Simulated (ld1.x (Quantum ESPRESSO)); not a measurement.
## Transferability test, RRKJ potential for astatine (At)

```json
{
  "Element": "astatine (At)",
  "Generator": "ld1.x (Quantum ESPRESSO) 7.5",
  "Type": "norm-conserving RRKJ (Kleinman–Bylander form)",
  "Functional": "LDA (PZ)",
  "Relativity": "scalar-relativistic",
  "Frozen core": "[Kr] 4d10 4f14",
  "Valence charge": "25",
  "Reference configuration": "5s2 5p6 5d10 6s1 6p6",
  "Partial waves": "5s (bound): rc 1.05 bohr; 5p (bound): rc 1.20 bohr; 5d (bound): rc 1.80 bohr",
  "Local potential": "all-electron potential smoothed inside 1.15 bohr (lloc = -1)",
  "Core correction": "none",
  "rho0": "0.01"
}
```

Occupied shells without a wave of their own: 6p, 6s. They enter only through the test configuration that unscreens the potential.

Energies are relative to the spin-unpolarised reference configuration 5s2 5p6 5d10 6s1 6p6; without spin polarisation the order of configurations can differ from experiment. Spin-polarised rows fill each open shell by Hund’s rule, majority spin first. The frozen-core shift is the all-electron ΔE with the core orbitals held at their reference shape minus the fully relaxed ΔE.

| valence configuration | charge | ΔE all-electron (eV) | error AE − PS (meV) | frozen-core shift (meV) |
| --- | --- | --- | --- | --- |
| 5s2 5p6 5d10 6s2 6p5 | 0 | -12.982 | +141 | -0.2 |
| 5s2 5p6 5d10 6s2 6p4 | +1 | -2.290 | -154 | +3.8 |
| 5s2 5p6 5d9 6s2 6p6 | 0 | 21.718 | +464 | +2.0 |
| 5s2 5p6 5d10 6s2 6p1 | +4 | 82.149 | -1806 | +38 |
| 5s2 5p6 5d10 6s1 6p5 | +1 | 11.351 | -298 | +3.9 |
| 5s2 5p6 5d10 6s2 6p2 | +3 | 44.627 | -1118 | +22 |
| 5s2 5p6 5d10 6s1 6p6 (spin-polarised) | 0 | -0.151 | +2.8 | -0.1 |
| 5s2 5p6 5d10 6s2 6p5 (spin-polarised) | 0 | -13.092 | +143 | -0.2 |

(1) What are ΔE and the potential's error for 5s2 5p6 5d10 6s2 6p3?

Levels in the configuration 5s2 5p6 5d10 6s2 6p1:

```
level  all-electron (eV)  pseudo (eV)
   5s           -229.026     -229.692
   5p           -159.090     -159.730
   5d            -81.508      -82.082
   6s            -58.372      -59.259
   6p            -42.488      -43.230
```

The potential misses its own reference levels by up to 0.4 eV.

Answers

(1) ΔE = 16.672 eV all-electron; the error (AE − PS) is -571 meV.

The 6p, 6s levels have no wave, so the channel is fitted at the deeper level alone: the likely source of the large errors. A variational frozen-core shift is positive and of second order in the change. This column holds negative values, so the frozen-core run of ld1.x carries numerical noise or an error of first order here, and the column gives no more than the rough size of the effect.

Cost: the calculation behind this needed 3 s of wall time on one thread (processor not recorded).
